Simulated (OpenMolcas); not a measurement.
## Pa4+ in a ligand field

Pa4+ with 8 ligands (fluoride) in cubic eightfold coordination (Oh) at 2.32 Å. A charge of +0.5 e stands 3.2 Å behind each ligand. Ligand basis ANO-RCC-VDZP.

```yaml
Program: OpenMolcas 26.06
Method: CASSCF
Basis: ANO-RCC-VTZP [9s8p6d4f2g1h]
Scalar_Hamiltonian: DKH2, point nucleus
Active_space: 1 electron in 7 orbitals (5f)
State_averaging: 2S+1 = 2 odd, 7 roots
Spin-orbit_coupling: RASSI with atomic mean-field integrals over the reference wave functions
```

The lowest spin-free states (labels of O, the rotations of Oh), above the lowest:

```
State  Degeneracy  E (cm-1)  Free-ion L (%)
  2T2           3       0.0         F (100)
  2T1           3     202.6         F (100)
  2A2           1      6019         F (100)
```

The lowest levels with spin-orbit coupling:

```tsv
E (cm-1)	Degeneracy	Label	2S+1	J	|mJ| (%)	g
0.0	4	Γ8	2	2.51	1/2 (50)	
1251	2	Γ7	2	2.63	3/2 (76)	1.21 1.21 1.21
5979	2	Γ6	2	3.51	1/2 (59)	2.59 2.59 2.59
6026	4	Γ8	2	3.51	3/2 (38)	
10511	2	Γ7	2	3.35	5/2 (68)	3.21 3.21 3.21
```

Powder χT (cm3 K/mol): 0.463 at 2 K, 0.465 at 10 K, 0.475 at 50 K, 0.488 at 100 K, 0.515 at 200 K, 0.54 at 300 K. The effective moment at 300 K is 2.828 √(χT) = 2.08 μB.

Hund's rules give f1 the level 2F5/2 with g = 0.857, so an isolated free-ion multiplet has χT = g² J(J+1) / 8 = 0.804 cm3 K/mol. The computed 0.540 at 300 K differs by -33 %, through the field's splitting, the mixing of terms and any other multiplet in reach.

Stevens parameters of the J = 5/2 multiplet, which is 1251 cm-1 wide (cm-1, z along the main axis): B40 = -3.418e+00, B44 = -1.776e+01.

Metal share of the active 5f orbitals (Löwdin): 96, 97, 97, 97, 99, 99, 99 %; Mulliken charge of the metal 2.64.

No measured value stands beside these numbers; the geometry is a model, was not optimised and need not be the one that this ion takes.

The RASSCF and RASSI steps took 57 s on 1 thread of Arm Neoverse V1 (shared host); the integral step is not counted.
